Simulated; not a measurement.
La+, 56 electrons, occupied as [Kr] 4d10 5p6 5d2 6p2 (not the ground configuration). All-electron calculation, scalar-relativistic Kohn-Sham, BLYP, spin-polarised, spherical densities, finite nucleus; open shells are filled with parallel spins first (spin-orbit coupling, left out, can overturn this in heavy ions); Fermi nuclear charge, rms radius 4.855 fm. Program: a radial shooting solver on a logarithmic mesh with Libxc functionals.

Unscreened Slater integrals over Kohn-Sham orbitals (eV). They are taken over the spin-up orbitals. Empty in this configuration: 5s.

\begin{tabular}{lr}
integral & value \\ \hline
F0(6p,6p) & 5.6308 \\
F2(6p,6p) & 3.1004 \\
F0(6p,5d) & 6.7366 \\
F2(6p,5d) & 2.4856 \\
G1(6p,5d) & 1.1755 \\
G3(6p,5d) & 0.97107 \\
F0(6p,5p) & 7.0384 \\
F2(6p,5p) & 1.8509 \\
G0(6p,5p) & 0.34345 \\
G2(6p,5p) & 0.47243 \\
F0(6p,4d) & 7.4753 \\
F2(6p,4d) & 0.83889 \\
G1(6p,4d) & 0.18730 \\
G3(6p,4d) & 0.19268 \\
F0(6p,5s) & 7.1340 \\
G1(6p,5s) & 0.55251 \\
F0(5d,5d) & 10.321 \\
F2(5d,5d) & 5.4314 \\
F4(5d,5d) & 3.6262 \\
F0(5d,5p) & 11.750 \\
F2(5d,5p) & 5.7932 \\
G1(5d,5p) & 6.7857 \\
G3(5d,5p) & 4.2303 \\
F0(5d,4d) & 13.388 \\
F2(5d,4d) & 2.8781 \\
F4(5d,4d) & 1.2484 \\
G0(5d,4d) & 0.65325 \\
G2(5d,4d) & 0.78982 \\
G4(5d,4d) & 0.65346 \\
F0(5d,5s) & 12.166 \\
G2(5d,5s) & 4.3965 \\
F0(5p,5p) & 14.199 \\
F2(5p,5p) & 7.6956 \\
F0(5p,4d) & 17.623 \\
F2(5p,4d) & 5.2437 \\
G1(5p,4d) & 1.5264 \\
G3(5p,4d) & 1.4886 \\
F0(5p,5s) & 15.047 \\
G1(5p,5s) & 10.143 \\
F0(4d,4d) & 32.044 \\
F2(4d,4d) & 16.332 \\
F4(4d,4d) & 10.924 \\
F0(4d,5s) & 19.601 \\
G2(4d,5s) & 2.2565 \\
F0(5s,5s) & 16.120 \\
\end{tabular}

Derived for the open shells (J is the average intra-shell exchange parameter used in DFT+U). 5d: Racah B = F2/49 - 5 F4/441 = 0.06973 eV, C = 35 F4/441 = 0.2878 eV, C/B = 4.13, F4/F2 = 0.668, J = (F2 + F4)/14 = 0.6470 eV. 6p: J = F2/5 = 0.6201 eV.

The run behind this needed 0.32 s of wall time on one thread (processor not recorded).
